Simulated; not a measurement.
Values are calculated unless marked as measured or tabulated.
Dispersion coefficients C6 (hartree bohr^6) between ground-configuration atoms and ions, from the Casimir-Polder integral (3/pi) of alpha_A(iw) alpha_B(iw). Code: a radial shooting solver on a logarithmic mesh with Libxc functionals. Model: scalar-relativistic Kohn-Sham, PBE, spin-polarised, spherical densities, finite nucleus; open shells are filled with parallel spins first (spin-orbit coupling, left out, can overturn this in heavy ions); Fermi nuclear charge, rms radius of each element as measured or else 0.836 A^(1/3) + 0.57 fm. Response by self-consistent Sternheimer equations with the Hartree and adiabatic LDA kernel, the relativistic mass of each level held fixed and spin-orbit coupling left out. For heavy and open-shell atoms this level of theory can miss by tens of per cent.

C6       As   Te2+     Ra     Bi     Hs    Cd+     He    Ne+
As    283.5
Te2+  161.7  98.91
Ra     1009  520.8   4497
Bi    435.6  246.7   1594  672.3
Hs    407.8  237.3   1431  626.8  590.7
Cd+   190.5  112.2  666.8  293.4  277.5  131.0
He    20.26  12.94  61.60  30.81  30.14  14.38  1.743
Ne+   20.97  14.32  60.28  32.07  32.11  15.65  1.992  2.478

Static polarisabilities (bohr^3): As ([Ar] 3d10 4s2 4p3) 33.50, Te2+ ([Kr] 4d10 5s2 5p2) 14.75, Ra ([Rn] 7s2) 231.7, Bi ([Hg] 6p3) 55.94, Hs ([Rn] 5f14 6d6 7s2) 47.14, Cd+ ([Kr] 4d10 5s1) 21.99, He ([He]) 1.593, Ne+ ([He] 2s2 2p5) 1.413. The combination rule 2 Ca Cb / ((alpha_b/alpha_a) Ca + (alpha_a/alpha_b) Cb) gives 652.1 for Ra-Cd+, against 666.8 from the integral.

Run times: 8 timed runs behind this took 0.12 to 2.8 s of wall time each (median 1.3 s), on one thread (processor not recorded).
